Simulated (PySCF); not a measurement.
H$_{2}$BO$_{3}$, charge -1, singlet, geometry from GFN2-xTB (a state made from the parent by changing its charge) (in this run its highest filled SCF level lies above zero, so its values depend strongly on the basis, on diffuse functions most of all); MP2/STO-3G in PySCF.

The PySCF input:
```python
from pyscf import gto, scf, mp

mol = gto.M(
    atom='''
O     1.388537   -0.515906    0.010510
B     0.209087   -0.077686    0.001583
O    -1.001727   -0.924521   -0.018052
O    -0.155217    1.354380    0.009295
H    -1.790947   -0.381496   -0.001788
H    -1.107236    1.458305   -0.020149
''',
    basis='sto-3g',
    charge=-1,
    spin=0,
    verbose=4,
)

mf = scf.RHF(mol)
mf.kernel()

pt = mp.MP2(mf)
pt.kernel()
print('E(MP2) = %.10f' % pt.e_tot)
```

Q: What does PySCF print? Leave out banner, timings and long lists.

A: 
```
PySCF version 2.14.0

[INPUT] verbose = 4
[INPUT] num. atoms = 6
[INPUT] num. electrons = 32
[INPUT] charge = -1
[INPUT] spin (= nelec alpha-beta = 2S) = 0
[INPUT] symmetry False subgroup None
[INPUT] Mole.unit = angstrom
[INPUT] Symbol           X                Y                Z      unit          X                Y                Z       unit  Magmom
[INPUT]  1 O      1.388537000000  -0.515906000000   0.010510000000 AA    2.623954643825  -0.974921046020   0.019861021569 Bohr   0.0
[INPUT]  2 B      0.209087000000  -0.077686000000   0.001583000000 AA    0.395117166207  -0.146805263713   0.002991436455 Bohr   0.0
[INPUT]  3 O     -1.001727000000  -0.924521000000  -0.018052000000 AA   -1.892989681582  -1.747091486409  -0.034113336001 Bohr   0.0
[INPUT]  4 O     -0.155217000000   1.354380000000   0.009295000000 AA   -0.293317619877   2.559407268588   0.017565004328 Bohr   0.0
[INPUT]  5 H     -1.790947000000  -0.381496000000  -0.001788000000 AA   -3.384399333611  -0.720922957617  -0.003378830311 Bohr   0.0
[INPUT]  6 H     -1.107236000000   1.458305000000  -0.020149000000 AA   -2.092372795259   2.755797056084  -0.038076091684 Bohr   0.0

nuclear repulsion = 105.264817166754
number of shells = 14
number of NR pGTOs = 66
number of NR cGTOs = 22
basis = sto-3g
ecp = {}

******** <class 'pyscf.scf.hf.RHF'> ********
method = RHF
initial guess = minao
damping factor = 0
level_shift factor = 0
DIIS = <class 'pyscf.scf.diis.CDIIS'>
diis_start_cycle = 1
diis_space = 8
diis_damp = 0
SCF conv_tol = 1e-09
SCF conv_tol_grad = None
SCF max_cycles = 50
direct_scf = True
direct_scf_tol = 1e-13
Set gradient conv threshold to 3.16228e-05
Initial guess from minao.
init E= -247.436430992573
  HOMO = -0.406272111429062  LUMO = 0.259324831898471  gap/eV = 18.11182
cycle= 1 E= -246.771366001941  delta_E= 0.665  |g|= 0.768  |ddm|= 3.14
  HOMO = 0.21949347906989  LUMO = 0.763289706726181  gap/eV = 14.79745
cycle= 2 E= -246.971471666353  delta_E= -0.2  |g|= 0.333  |ddm|= 1.41
  HOMO = 0.0429429557878023  LUMO = 0.758899004212419  gap/eV = 19.48216
cycle= 3 E= -247.002043570893  delta_E= -0.0306  |g|= 0.0601  |ddm|= 0.453
  HOMO = 0.0419462791804006  LUMO = 0.750859392677137  gap/eV = 19.29051
cycle= 4 E= -247.003790372089  delta_E= -0.00175  |g|= 0.0181  |ddm|= 0.103
  HOMO = 0.0309056973011308  LUMO = 0.746465819604036  gap/eV = 19.47138
cycle= 5 E= -247.003999372609  delta_E= -0.000209  |g|= 0.00635  |ddm|= 0.0399
  HOMO = 0.0307645970015424  LUMO = 0.747336445601057  gap/eV = 19.49891
cycle= 6 E= -247.004039165001  delta_E= -3.98e-05  |g|= 0.00129  |ddm|= 0.0232
  HOMO = 0.0304306500996938  LUMO = 0.74744246729297  gap/eV = 19.51089
cycle= 7 E= -247.004040464786  delta_E= -1.3e-06  |g|= 0.000124  |ddm|= 0.00472
  HOMO = 0.0304634373141477  LUMO = 0.747380482017518  gap/eV = 19.50831
cycle= 8 E= -247.004040473376  delta_E= -8.59e-09  |g|= 3.03e-05  |ddm|= 0.000297
  HOMO = 0.0304531395650154  LUMO = 0.747390540682312  gap/eV = 19.50886
cycle= 9 E= -247.004040474024  delta_E= -6.48e-10  |g|= 3.13e-06  |ddm|= 0.000106
  HOMO = 0.0304542917236124  LUMO = 0.747389275807721  gap/eV = 19.50879
Extra cycle  E= -247.004040474029  delta_E= -5.34e-12  |g|= 1.19e-06  |ddm|= 5.9e-06
converged SCF energy = -247.004040474029

******** <class 'pyscf.mp.mp2.RMP2'> ********
nocc = 16, nmo = 22
E(RMP2) = -247.160752041314  E_corr = -0.156711567284549
E(SCS-RMP2) = -247.165331412432  E_corr = -0.161290938402561
E_corr(same-spin) = -0.0308803180833432
E_corr(oppo-spin) = -0.125831249201206
E(MP2) = -247.1607520413
```
